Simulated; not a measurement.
Gas-phase reaction in SMILES: CC[O][GeH3] → CC[O][GeH2-] + H+
Geometries: B3LYP-D3(BJ)/def2-TZVP minima from the program, one conformer each, not searched for the lowest.
Geometry of the first species:
```
C
H 1 1.0986
H 1 1.0986 2 107.24
O 1 1.4223 2 110.36 3 -120.24
C 1 1.5150 2 110.02 3 119.64
H 5 1.0908 1 110.38 2 61.18
H 5 1.0908 6 108.32 1 -120.95
H 5 1.0923 6 108.61 7 -117.78
Ge 4 1.7892 1 118.72 2 59.17
H 9 1.5320 4 104.74 1 180.00
H 9 1.5431 10 112.03 4 118.10
H 9 1.5431 10 112.03 11 123.81
```
Charge 0, spin multiplicity 1.

Wanted: gas-phase deprotonation energy (electronic energy difference), in eV. Correlated levels leave the core frozen unless marked. Spin-orbit coupling is left out. Frozen are the shells of the preceding noble gas and the d and f shells that filled before the atom's block. No relativistic terms. Anions need diffuse functions: aug- sets have them; def2-D sets add few; the other sets have none. Basis-set limits of correlation are two-point, X^-3; Hartree-Fock from the larger set.

```csv
level,program,gas-phase deprotonation energy (eV)
HF/6-31G,unnamed code,15.76
revPBE-D3(BJ)/def2-TZVPD,unnamed code + dftd3,15.59
r2SCAN-D4/def2-TZVPD,unnamed code + dftd4,15.64
B3LYP-D3(BJ)/def2-TZVPD,unnamed code + dftd3,15.60
B3LYP/def2-TZVPD,unnamed code,15.59
PBE0-D4/def2-TZVPD,unnamed code + dftd4,15.64
PBE0/def2-TZVPD,unnamed code,15.66
```

Task: Predict the CCSD(T)/CBS(aug-cc-pVTZ,aug-cc-pVQZ) result.

Result: 15.73 eV, so PBE0/def2-TZVPD differs from it by -0.07 eV.
